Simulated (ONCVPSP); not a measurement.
## Cutoff test, Np (Z = 93), ONCV

- Element: neptunium (Np)
- Generator: ONCVPSP 4.0.1
- Type: optimised norm-conserving Vanderbilt (ONCV)
- Functional: BLYP
- Relativity: scalar-relativistic
- Frozen core: [Xe] 4f14 5d10
- Valence charge: 15
- Reference configuration: 5f4 6s2 6p6 6d1 7s2
- Partial waves: 6s+7s: rc 2.30 bohr, ncon 3, nbas 8, qcut 4.7 1/bohr, 3 projectors, debl 2.2 Ha; 6p: rc 1.95 bohr, ncon 4, nbas 8, qcut 4.5 1/bohr, 2 projectors, debl 1.5 Ha; 6d: rc 4.00 bohr, ncon 4, nbas 9, qcut 4.8 1/bohr, 1 projector; 5f: rc 1.65 bohr, ncon 5, nbas 10, qcut 9.9 1/bohr, local
- Local potential: the f channel
- Core correction: Teter function, fcfact 4.25, rcfact 1.65

For each optimised wave give the share of its norm inside rc, the residual kinetic energy above qcut (Ha) and the cutoffs (Ha) for errors of 10, 1, 0.1 and 0.01 mHa per electron.

```csv
wave,norm inside rc,residual KE,10 mHa,1 mHa,0.1 mHa,0.01 mHa
6s,0.956,1.4e-05,5.3,8.0,9.6,13.6
7s,0.074,1.8e-05,2.9,7.6,9.7,12.9
s projector 3,0.130,3.8e-04,7.6,10.1,16.0,37.6
6p,0.653,2.4e-03,7.3,17.8,50.8,59.7
p projector 2,0.156,2.6e-03,7.7,12.1,32.5,53.4
6d,0.753,2.4e-10,3.6,5.1,6.5,7.7
5f,0.724,3.1e-05,35.2,41.2,46.6,83.4
```

The occupied waves need 41 Ha and 51 Ha for 1 and 0.1 mHa. Note: ghosts flagged at negative energy: s at -64.5 eV, d at -0.14 eV; GHOST(+) flagged for p at 11.9 eV. A true bound ghost makes a file unfit for plane-wave use. 1 of 4 tests not solved or not reliable.

Run time: the ONCVPSP run behind this took 7.7 s on one thread (processor not recorded).
